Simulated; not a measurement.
The numbers below are computed, except where a source is named.
H, configuration 1s1.

Code: a radial shooting solver on a logarithmic mesh with Libxc functionals. Model: scalar-relativistic Kohn-Sham, PBE, spin-polarised, spherical densities, finite nucleus; open shells are filled with parallel spins first; Gaussian nuclear charge, rms radius 0.8783 fm.

Energy parts (eV):
part                   energy
total                 -13.606
kinetic                13.465
electron-nucleus      -27.053
Hartree                 8.349
exchange-correlation   -8.367

Orbitals (lengths in bohr, moments of r in powers of bohr; <r^-3> diverges for s and p1/2):
orbital  occ.  eigenvalue (eV)  <r^2>  <r^-3>
1s up       1          -7.5945  3.238       -

The highest occupied level is 1s up at -7.595 eV. Summed over all electrons, <r^2> = 3.238 bohr^2, which gives a Langevin (diamagnetic) susceptibility term of -2.56 x 10^-6 cm^3/mol. Spin moment in Bohr magnetons: 1. The spin density at the nucleus is 0.3290 e/bohr^3 (1s 0.3290). For comparison, the ionisation energy in NIST's Atomic Spectra Database is 13.598 eV (theoretical). In exact Kohn-Sham theory the highest level is minus the ionisation energy, but local and semilocal functionals leave it too shallow, through self-interaction and a potential that decays too fast; potentials with the right tail come closer. The electron density at the nucleus is 0.329 e/bohr^3 (large components only).

The calculation behind this needed 0.09 s of wall time on one thread of Arm Neoverse N1. The host was shared with other jobs, which can slow a run.
